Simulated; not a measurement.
All-electron atom: Sb V in [Kr] 4d10 5s0.5 5d0.5 (fractional occupations, a model configuration). Method: scalar-relativistic Kohn-Sham, OLYP, spin-polarised, spherical densities, point nucleus; open shells are filled with parallel spins first (spin-orbit coupling, left out, can overturn this in heavy ions); computed with a radial shooting solver on a logarithmic mesh with Libxc functionals.

X-ray form factor f0, the Fourier transform of the density (f0(0) = 47):

sin(theta)/lambda (1/angstrom),f0 (electrons)
0.05,46.507
0.1,45.147
0.15,43.180
0.2,40.854
0.25,38.346
0.3,35.788
0.4,30.922
0.5,26.810
0.6,23.612
0.8,19.399
1,16.691
1.25,13.879
1.5,11.330
2,7.633

Timing: the calculation behind this took 0.3 s of wall time on one thread (processor not recorded).
